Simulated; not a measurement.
`CBCN` + HBr → `CBCBr` + NH₃  (substitution at a C–N bond)

Gas-phase electronic energies from the program, PBE0-D4/def2-TZVP geometries. CCSD(T)/CBS is the MP2 limit (def2-TZVPP, def2-QZVPP) plus CCSD(T) − MP2 in def2-TZVPP, frozen cores. This one scheme is used for every species. DFT in def2-TZVPP. For Br outer-core shells are correlated without core-valence functions, which leaves a few kJ/mol of doubt a bond. Scalar relativity is left out up to krypton. One conformer a species, not always the lowest. Close contacts that the SMILES don't draw, and that count in the energies: Br···B 2.47 Å in `CBCBr`.

CCSD(T)/CBS gives -0.47 eV.

Problem. Another level gave -0.35 eV. Which?
A. ωB97X-V/def2-TZVPP
B. r2SCAN-D4/def2-TZVPP
C. HF/def2-TZVPP
D. SCS-MP2/def2-TZVPP

Solution. A. ωB97X-V -0.35, r2SCAN-D4 -0.44, SCS-MP2/def2-TZVPP -0.48, HF/def2-TZVPP -0.27 eV.

Largest T1 diagnostic among the species: 0.009.

In def2-TZVPP, CCSD(T) changes the Hartree–Fock value by −0.19 eV (the triples alone add −0.05 eV) and MP2 changes it by −0.26 eV. The D4 term adds −0.04 eV with B3LYP and −0.02 eV with PBE0; it sums over pairs of atoms, weighted by their polarisabilities, and B3LYP, whose exchange is more repulsive, gets the larger term.

B3LYP here is the variant with VWN-RPA as its local correlation; programs differ in this.

CCSD(T)/CBS has its own doubt, a few kJ/mol and more with outer-core shells, so smaller differences from it don't rank the levels.

Wall-clock times of runs on species here (2 to 12 atoms): PBE0-D4/def2-TZVPP single point (4 runs), 0.46 to 3.5 s each; wB97X-V/def2-TZVPP single point (4 runs), 1.1 to 11 s each; PBE0-D4/def2-TZVP relaxation (4 runs), 2.4 to 54 s each; CCSD(T)/def2-TZVPP single point (4 runs), 0.89 s to 8.6 min each. They ran on 2 to 4 threads of AMD EPYC 7R13 or Arm Neoverse V1. The hosts were shared, and the program was a development build.
